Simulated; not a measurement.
Reactions of `B[SiH2]C(N)O`.

Gas-phase electronic energies from the program, PBE0-D4/def2-TZVP geometries. CCSD(T)/CBS adds triple-zeta CCSD(T) − MP2 to the extrapolated MP2 energy (def2 sets, frozen cores). This one scheme is used for every species, atoms too. Functionals use def2-TZVPP. Open shells (•) are unrestricted, without spin–orbit coupling. Spin–orbit coupling would lower the free atoms: a little for B, C, O, Si. One conformer a species, not always the lowest.

```tsv
reaction	ωB97X-V (kcal/mol)	CCSD(T)/CBS(def2) (kcal/mol)
`B[SiH2]C(N)O` → `CB(N)[SiH2]O`	-96.7	-99.4
`B[SiH2]C(N)O` + `FBOC[SiH3]` → `B[SiH2]OC[SiH3]` + `NC(O)BF`	8.3	8.5
`B[SiH2]C(N)O` → `BN[SiH2]CO`	-64.9	-66.5
`B[SiH2]C(N)O` → `BN[SiH2]OC`	-93.2	-95.2
`B[SiH2]C(N)O` → `CB(N)O[SiH3]`	-131.1	-133.8
`B[SiH2]C(N)O` + H₂ → `B[SiH2]CN` + H₂O	-23.6	-25.7
`B[SiH2]C(N)O` → B• + C• + 8 H• + N• + O• + Si•	1057.0	1049.9
`B[SiH2]C(N)O` + H–F → `B[SiH2]C(O)F` + NH₃	-6.3	-3.3
```

Largest T1 diagnostic: 0.014, for B•.

Wall-clock times of runs on species here: CCSD(T)/def2-TZVPP single point (14 runs), 0.1 s to 14 min each. They ran on 2 to 4 threads of various AMD EPYC and Arm Neoverse processors (where recorded). Some shared hosts; development build.
